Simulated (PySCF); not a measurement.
Isomers of C8H7P, one GFN2-xTB conformer each. Single-point energies are computed at PBE0/pcSseg-1 (PySCF, gas phase, no added dispersion term), electronic only.

Question: Rank them by PBE0/pcSseg-1 energy, lowest first (kcal/mol).
A. `[P:1]#[C:2][CH2:3][c:4]1[cH:5][cH:6][cH:7][cH:8][cH:9]1` with C2–C3–C4–C5 -89°
B. `[CH:1]#[C:2][CH2:3][P:4]([C:5]#[CH:6])[C:7]#[C:8][CH3:9]` with C2–C3–P4–C5 170°
C. `[CH:1]1=[C:2]([c:3]2[cH:4][cH:5][cH:6][cH:7][cH:8]2)[PH:9]1` with C1–C2–C3–C4 179°
D. `C#Cc1cpccc1C`
E. `c1ccc2[pH]ccc2c1`
F. `[CH:1]1=[CH:2][P:3]1[c:4]1[cH:5][cH:6][cH:7][cH:8][cH:9]1` with C2–P3–C4–C5 39°
G. `Cc1ccccc1C#P`

Answer: E (0.0), G (16.8), A (24.2), C (37.1), F (41.3), D (42.4), B (128.1).

Neighbours under 2.5 kcal/mol apart (C1=CP1c1ccccc1 and C#Cc1cpccc1C) can change places with a better method, another conformer or zero-point energy. GFN2-xTB itself gives, in the same order: 0.0, 18.8, 27.0, 40.6, 50.3, 40.6, 117.0. Both levels put the same isomer lowest; measured from each level's own lowest isomer, the values differ by up to 11.1 kcal/mol (C#CCP(C#C)C#CC: 117.0 against 128.1).

Question: Which frontier levels, dipoles and rotational constants go with these structures?

Answer: 
```
          SMILES  HOMO (eV, PBE0/pcSseg-1)  LUMO (eV)  dipole (D)       A, B, C (MHz)
c1ccc2[pH]ccc2c1                     -6.61      -1.18        0.95   3081, 1276, 908.5
    Cc1ccccc1C#P                     -6.69      -1.93        1.75  2862, 944.5, 713.3
    P#CCc1ccccc1                     -7.13      -1.11        1.50  3201, 734.5, 714.1
C1=C(c2ccccc2)P1                     -6.41      -1.49        2.01  4106, 812.5, 681.8
  C1=CP1c1ccccc1                     -6.87      -0.77        1.50  3682, 968.3, 807.7
    C#Cc1cpccc1C                     -6.94      -1.62        2.02   2450, 1171, 796.1
  C#CCP(C#C)C#CC                     -6.87      -0.52        1.85   1239, 1223, 671.5
```

Question: As an exercise, what shares would exp(−E/RT) give at 2000 K from these electronic energies alone (no entropy, no degeneracies)?

Answer: RT = 3.974 kcal/mol: c1ccc2[pH]ccc2c1 98.3 %, Cc1ccccc1C#P 1.4 %, P#CCc1ccccc1 0.2 %, C1=C(c2ccccc2)P1 under 0.1 %, C1=CP1c1ccccc1 under 0.1 %, C#Cc1cpccc1C under 0.1 %, C#CCP(C#C)C#CC under 0.1 %.

Timing: 7 timed runs behind this (PBE0/pcSseg-1 NMR shielding; inputs of 16 atoms) took 30 to 82 s of wall time each (median 58 s), on one thread of various Arm Neoverse and Intel Xeon processors (where recorded). Some hosts were shared with other jobs, which can slow a run.
